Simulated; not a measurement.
A set of 12 reactions (redistribution), with CCSD(T)/CBS values in kJ/mol:

| reaction | ΔE |
| --- | --- |
| `[CH3][In]([F])[F]` + `F[Si](S)(S)S` → `[F][In]([F])[SH]` + `C[Si](F)(S)S` | -30.5 |
| `[OH][Ti]([OH])([OH])[SH]` + `C[SiH](N)S` → `[OH][Ti]([OH])([SH])[SH]` + `C[SiH](N)O` | -20.0 |
| `[F][Ge]([F])([F])[SH]` + `[SH][GeH]` → `[F][Ge]([F])([SH])[SH]` + `[F][GeH]` | 17.1 |
| `C#C[O][SbH2]` + `[CH3][AlH][CH2]S` → `[SH][SbH2]` + `C#CO[CH2][AlH][CH3]` | 3.9 |
| `[OH][Ti]([OH])([OH])[SH]` + `CC(C)[O][Cd][NH2]` → `CC(C)[O][Ti]([OH])([OH])[OH]` + `[NH2][Cd][SH]` | -128.3 |
| `[NH2][GeH2][SiH2]F` + `[NH2][Ge]1([OH])[CH2][O]1` → `N[SiH2][GeH2][NH2]` + `[OH][Ge]1([F])[CH2][O]1` | 51.7 |
| `B[SiH2][GeH3]` + `CCOBF` → `B[SiH2]OBF` + `C[CH2][GeH3]` | -119.2 |
| `[SiH3]S[SiH2]Cl` + `CO[Si](S)(Cl)Cl` → `CO[Si]([SiH3])(Cl)Cl` + `SS[SiH2]Cl` | 159.7 |
| `C[SiH](S)CF` + `N[BH][SnH3]` → `C[SiH](N)S` + `FC[BH][SnH3]` | 70.9 |
| `BN[SiH](C)Cl` + `C=C[SiH2]O` → `C[SiH](Cl)[SiH2]O` + `BNC=C` | 105.7 |
| `[BH2][InH][CH2]F` + `[SiH3]CCBr` → `BCCBr` + `F[CH2][InH][SiH3]` | -48.2 |
| `C[SiH](S)CF` + `F[Si](Cl)(Cl)Cl` → `C[SiH](F)CF` + `S[Si](Cl)(Cl)Cl` | 6.6 |

Program: an electronic-structure code. Geometries: PBE0-D4/def2-TZVP. ΔE: electronic, gas phase. CCSD(T)/CBS is the MP2 limit (def2-TZVPP, def2-QZVPP) plus CCSD(T) − MP2 in def2-TZVPP, frozen cores. Functionals use def2-TZVPP. B3LYP here is the variant with VWN-RPA as its local correlation; programs differ in this. def2 core potentials past Kr. For Br, Cd, Ge, In, Sb, Sn, Ti outer-core shells are correlated without core-valence functions, which leaves a few kJ/mol of doubt a bond. Scalar relativity is left out up to krypton. Each species was taken in one conformer, which may not be the lowest. Close contacts that the SMILES don't draw, and that count in the energies: S···Al 2.50 Å in `[CH3][AlH][CH2]S`.

Problem. Give the mean, mean absolute and largest difference (level minus CCSD(T)/CBS, kJ/mol) for: PBE0-D4, ωB97M-V, PBE, r2SCAN, PBE0, B3LYP, HF/def2-TZVPP, SCS-MP2/def2-TZVPP, CCSD/def2-TZVPP, CCSD(T)/def2-TZVPP, HF/def2-QZVPP, SCS-MP2/def2-QZVPP, HF/CBS(def2), CCSD/CBS(def2). (Best estimate.)

Solution. The calculation gave: 
| level | mean | mean absolute | largest |
| --- | --- | --- | --- |
| PBE0-D4 | -1.5 | 7.4 | -23.8 |
| ωB97M-V | -0.1 | 2.7 | 6.1 |
| PBE | -1.1 | 11.6 | -35.2 |
| r2SCAN | 0.2 | 5.7 | -14.9 |
| PBE0 | -1.5 | 7.8 | -24.6 |
| B3LYP | -1.6 | 5.6 | -15.8 |
| HF/def2-TZVPP | -3.1 | 7.6 | -19.6 |
| SCS-MP2/def2-TZVPP | 1.3 | 3.8 | -8.5 |
| CCSD/def2-TZVPP | 0.8 | 2.1 | 5.1 |
| CCSD(T)/def2-TZVPP | 1.1 | 2.1 | 5.1 |
| HF/def2-QZVPP | -3.1 | 7.8 | -18.9 |
| SCS-MP2/def2-QZVPP | 0.7 | 3.5 | -10.9 |
| HF/CBS(def2) | -3.1 | 7.8 | -18.7 |
| CCSD/CBS(def2) | -0.3 | 2.3 | -6.5 |

The largest T1 diagnostic in the set is 0.026, for `[OH][Ti]([OH])([SH])[SH]` (customary mark 0.02).

CCSD(T)/CBS is a level of theory with its own doubt, and the functionals carry their triple-zeta basis error, so these figures describe this set and don't rank the functionals.

Wall times of runs on species here (3 to 18 atoms): PBE0-D4/def2-TZVPP single point (45 runs), 1.1 to 19 s each on 2 to 4 threads, plus one NVIDIA H100 GPU for 3 of the runs; B97M-V/def2-TZVPP single point (31 runs), 2.8 to 44 s each on 2 to 4 threads, plus one NVIDIA H100 GPU for 2 of the runs; MP2/def2-QZVPP single point (41 runs), 4.8 to 40 s each on 2 to 4 threads, plus one NVIDIA H100 GPU for 4 of the runs; PBE0-D4/def2-TZVP relaxation (45 runs), 8.5 s to 2 min each on 2 to 4 threads, plus one NVIDIA H100 GPU for 5 of the runs; PBE0-D4/def2-TZVP vibrational analysis (29 runs), 13 s to 4 min each on 2 to 4 threads, plus one NVIDIA H100 GPU for one of the runs; CCSD(T)/def2-TZVPP single point (45 runs), 3.3 s to 17 min each on 2 to 4 threads, plus one NVIDIA H100 GPU for 5 of the runs. They ran on various AMD EPYC, Arm Neoverse and Intel Xeon processors (where recorded). Some hosts and some GPUs were shared, and the program was a development build.
